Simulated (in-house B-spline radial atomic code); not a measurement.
## Ionising neutral flerovium with different functionals

Computed with a radial B-spline atomic code at the basis-set limit: four-component Dirac-Coulomb Hamiltonian, Fermi nucleus of rms radius 6.10357 fm, spin-restricted, spherical fractional occupations for the functionals. The ionisation energy is the difference of two self-consistent energies, [Rn] 5f14 6d10 7s2 7p2 → [Rn] 5f14 6d10 7s2 7p1, without Breit or QED terms; ε is the level of the shell that loses the electron (mean over j). The electron is taken from both j subshells in proportion to 2j + 1, so the result is a j average, not the step between ground levels.

Hybrids are left out here: with spherical fractional occupations of an open shell their exact exchange keeps a self-interaction that integer-occupation calculations don't have.

```csv
method,rung,ΔSCF (eV),-ε(7p) (eV)
LDA VWN5,LDA,7.09,4.12
relativistic LDA,LDA,7.07,4.10
LDA PW92,LDA,7.09,4.12
LDA exchange-only,LDA,6.11,3.24
PBE,GGA,6.83,3.89
PBEsol,GGA,6.84,3.90
BLYP,GGA,6.81,3.84
RPBE,GGA,6.73,3.81
PW91,GGA,6.87,3.93
BP86,GGA,6.98,4.05
AM05,GGA,6.80,3.87
OLYP,GGA,6.56,3.63
```

Run times: 12 timed runs behind this took 2.8 to 3.2 s of wall time each (median 2.9 s), on one thread (processor not recorded).
